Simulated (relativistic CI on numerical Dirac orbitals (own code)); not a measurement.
Computed by Dirac-Coulomb-Breit CI, KLI orbitals optimised for each configuration, QED by a radiative potential, unscaled Slater integrals (own radial code, finite nucleus).

The strongest absorption lines from the ground level of an ion, among the configurations computed and to levels below about 188 eV (vacuum wavelength in nm, gf): 6.6997 (0.64), 6.7423 (0.68), 6.7711 (7), 7.6479 (0.036), 7.9364 (0.034), 8.8076 (0.48).

Task: Which ion is it?
A. Cf²⁶⁺
B. No³⁰⁺
C. Cm²⁴⁺
D. Cf²⁸⁺

Result: A. Cf²⁶⁺ has 72 electrons and the ground level 5s2 5p6 5d4 3P_0; the strongest line goes to 5s2 5p6 5d3 5f 3D°_1. The pattern of lines fixes the number of electrons, and along that sequence the line energies rise steadily with the charge (about as its square where n changes within one kind of shell, about linearly where n is kept but much faster in heavy ions where fine structure, which grows about as Z⁴, sets the gap, and irregularly where shells cross), which fixes Z. Configurations outside the model, such as inner-shell arrays, can give stronger lines. At this charge energies of transitions that change n are usually good to better than 1 %, and those within a shell (Δn = 0) to a few per cent. Terms inside the open d or f shell come out 10 to 20 % too wide with unscaled integrals.

LS names give the leading component of a level, which can be under half, so a name can repeat, a term be missing and a line seem to break the LS rules.

The calculation behind this took 2 s on one thread of Intel Xeon 6975P-C (Granite Rapids). The host was shared with other jobs.
